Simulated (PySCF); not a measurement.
Computed structure and properties of Yb(OCH3)2

System: Yb(OCH3)2 (singlet in the valence; each metal's 4f electrons, 14 of them, lie in its core potential, out of spins and levels); start: template (C2v). Method: PySCF 2.14.0, RKS PBE0, Yb lcecp-0-SVP with ECP60, O def2-SVP, C def2-SVP, H def2-SVP; non-relativistic Hamiltonian with scalar-relativistic core potentials where named; density fitting; no spin-orbit coupling.

Input of the relaxation:

```python
mol = gto.M(atom='''
Yb     0.00000     0.00000    -0.30785
O      1.96090     0.00000     0.56975
C      3.24790     0.00000     1.14565
H      3.99930     0.00000     0.35605
H      3.36960     0.89000     1.76305
H      3.36960    -0.89000     1.76305
O     -1.96090     0.00000     0.56975
C     -3.24790     0.00000     1.14565
H     -3.99930     0.00000     0.35605
H     -3.36960    -0.89000     1.76305
H     -3.36960     0.89000     1.76305''',
    basis={'Yb': 'lcecp-0-SVP', 'O': 'def2-SVP', 'C': 'def2-SVP', 'H': 'def2-SVP'},
    ecp={'Yb': 'lcecp-0-SVP'},
    charge=0, spin=0)
mf = dft.RKS(mol, xc='PBE0')
mf.grids.atom_grid = (50, 194)  # f atoms: unpruned, at least (60, 302)
mf = mf.density_fit()  # fitting sets: Yb AutoAux, O def2-universal-JKFIT, C def2-universal-JKFIT, H def2-universal-JKFIT
mf.conv_tol = 1e-08; mf.max_cycle = 55
mf.kernel(dm0)  # dm0: converged density of the start geometry
# quasi-Newton relaxation in Cartesian coordinates to a largest gradient under 0.00045 Eh/bohr, steps kept in the point group
```

Run from Python with OMP_NUM_THREADS=2; the lines above give its settings. Where DIIS fails, smearing, a level shift and second-order steps follow.
It took 74 s on 2 threads of Arm Neoverse V1, on a shared host, from the converged density of the start.

Course of the relaxation:

```json
{"step": "0", "energy above end (eV)": "0.2100", "largest force component within the symmetry (eV/Å)": "2.270"}
{"step": "1", "energy above end (eV)": "0.0465", "largest force component within the symmetry (eV/Å)": "0.557"}
{"step": "2", "energy above end (eV)": "0.0291", "largest force component within the symmetry (eV/Å)": "0.245"}
{"step": "3", "energy above end (eV)": "0.0239", "largest force component within the symmetry (eV/Å)": "0.157"}
{"step": "4", "energy above end (eV)": "0.0114", "largest force component within the symmetry (eV/Å)": "0.076"}
{"step": "5", "energy above end (eV)": "0.0087", "largest force component within the symmetry (eV/Å)": "0.057"}
{"step": "6", "energy above end (eV)": "0.0076", "largest force component within the symmetry (eV/Å)": "0.020"}
{"step": "7", "energy above end (eV)": "0.0065", "largest force component within the symmetry (eV/Å)": "0.040"}
{"step": "8", "energy above end (eV)": "0.0050", "largest force component within the symmetry (eV/Å)": "0.077"}
{"step": "9", "energy above end (eV)": "0.0035", "largest force component within the symmetry (eV/Å)": "0.103"}
{"step": "10", "energy above end (eV)": "0.0019", "largest force component within the symmetry (eV/Å)": "0.088"}
{"step": "11", "energy above end (eV)": "0.0004", "largest force component within the symmetry (eV/Å)": "0.031"}
{"step": "12", "energy above end (eV)": "0.0000", "largest force component within the symmetry (eV/Å)": "0.033"}
{"step": "13", "energy above end (eV)": "0.0000", "largest force component within the symmetry (eV/Å)": "0.003"}
```

Relaxed geometry (C2v):

```xyz
11

Yb    0.0000    0.0000    0.1168
O     2.0647    0.0000    0.6355
C     3.3603    0.0000    1.0819
H     4.1035    0.0000    0.2535
H     3.6050    0.8874    1.7071
H     3.6050   -0.8874    1.7071
O    -2.0647    0.0000    0.6355
C    -3.3603    0.0000    1.0819
H    -4.1035    0.0000    0.2535
H    -3.6050   -0.8874    1.7071
H    -3.6050    0.8874    1.7071
```

```
      contact      Å
Yb1–O2 (OCH3)  2.129
Yb1–O7 (OCH3)  2.129
```

On the finer grid (75, 302):

```yaml
HOMO: not given (4f levels lie in the core)
LUMO: not given (4f levels lie in the core)
Dipole_about_the_centre_of_mass: 2.81 D
Set_of_Mulliken_populations_of_Yb1_outside_the_core_potential: s 2.13, p 6.22, d 0.67, f 0.02
D3_BJ_dispersion_energy_not_in_the_energies: -0.141 eV
```

```tsv
atom	Mulliken (e)	Löwdin (e)	spin (e)
Yb1	0.97	0.78	0.00
O2	-0.63	-0.43	0.00
C3	0.16	0.04	0.00
H4	0.00	0.00	0.00
H5	0.00	0.00	0.00
H6	0.00	0.00	0.00
O7	-0.63	-0.43	0.00
C8	0.16	0.04	0.00
H9	0.00	0.00	0.00
H10	0.00	0.00	0.00
H11	0.00	0.00	0.00
```

The 4f levels lie in the core potential and are missing.

On the grid (50, 194), as all that follows. Harmonic modes: a minimum within the noise of the softest modes; lowest 28 cm⁻¹ (negative: unstable), highest 2984 cm⁻¹, zero-point energy 2.199 eV.

Taking off one OCH3 (charge -1, singlet; the rest: singlet) in vacuum, both parts rigid, costs 8.96 eV; the small basis without counterpoise inflates it. Most of it is the attraction of opposite charges; other ways to part are cheaper, and one spin state was tried for the rest.

Rigid scan of OCH3 along the line from its metal:

distance to O2 (Å), energy (eV) and a bar:
```
     1.83      1.107 #########
     1.93      0.420 ####
     2.03      0.090 #
     2.13      0.000 
     2.23      0.068 #
     2.33      0.237 ##
     2.53      0.734 ######
     2.83      1.591 ##############
     3.23      2.628 ######################
     3.73      3.506 ##############################
```

One start shape was tried, so this needn't be the lowest isomer.

An lcecp potential fixes the number of 4f electrons, so in runs with it no electron can move into or out of that shell.
